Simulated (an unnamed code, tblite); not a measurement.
Cost and result up the ladder for SnHMe2(OSiMe3) (C₅H₁₆OSiSn) (24 atoms). Charge 0, multiplicity 1. Geometry: PBE-D4/def2-SVP.

Cartesian coordinates in Å:
```
Sn 0.874 -1.644 0.366
H -0.559 -2.486 -0.162
C 2.632 -2.179 -0.773
H 2.427 -2.045 -1.852
H 2.915 -3.232 -0.581
H 3.465 -1.513 -0.477
C 1.155 -1.744 2.509
H 0.237 -1.393 3.018
H 2.001 -1.088 2.791
H 1.374 -2.783 2.825
O 0.615 0.317 -0.038
Si -0.776 1.173 -0.431
C -1.391 0.665 -2.148
C -0.321 3.004 -0.422
C -2.139 0.832 0.840
H -2.286 1.249 -2.449
H -1.668 -0.410 -2.174
H -0.604 0.832 -2.914
H 0.491 3.210 -1.149
H -1.192 3.639 -0.689
H 0.037 3.315 0.581
H -2.422 -0.242 0.849
H -1.807 1.106 1.863
H -3.058 1.414 0.617
```

The unnamed code on 2 threads of AMD EPYC 7R13 on a shared host and a share (18 GiB) of an NVIDIA H100 80GB HBM3; xTB runs through tblite. Times are rough, summed over both states, and most runs start from the orbitals of an earlier one. PBE0-D4/def2-TZVP serves as the yardstick here, not as an exact answer. The other state is a triplet.

In the def2 sets Sn takes a core potential; there is no spin–orbit coupling. The xTB rows come from tblite.

xTB has no spin-polarisation term.

| level | functions | wall time |
| --- | --- | --- |
| GFN2-xTB | 58 | – |
| GFN1-xTB | 74 | – |
| PBE-D4/def2-TZVP | 369 | 12 s |
| r2SCAN-D4/def2-TZVP (with forces) | 369 | 13 s |
| PBE0-D4/def2-TZVP | 369 | 17 s |

Problem. Estimate what each level gives for the vertical triplet (eV).

Solution. 
| level | vertical triplet (eV) | difference from PBE0-D4/def2-TZVP (eV) |
| --- | --- | --- |
| GFN2-xTB | 4.65 | -1.20 |
| GFN1-xTB | 5.21 | -0.64 |
| PBE-D4/def2-TZVP | 5.29 | -0.56 |
| r2SCAN-D4/def2-TZVP (with forces) | 5.61 | -0.23 |
| PBE0-D4/def2-TZVP | 5.84 | 0.00 |
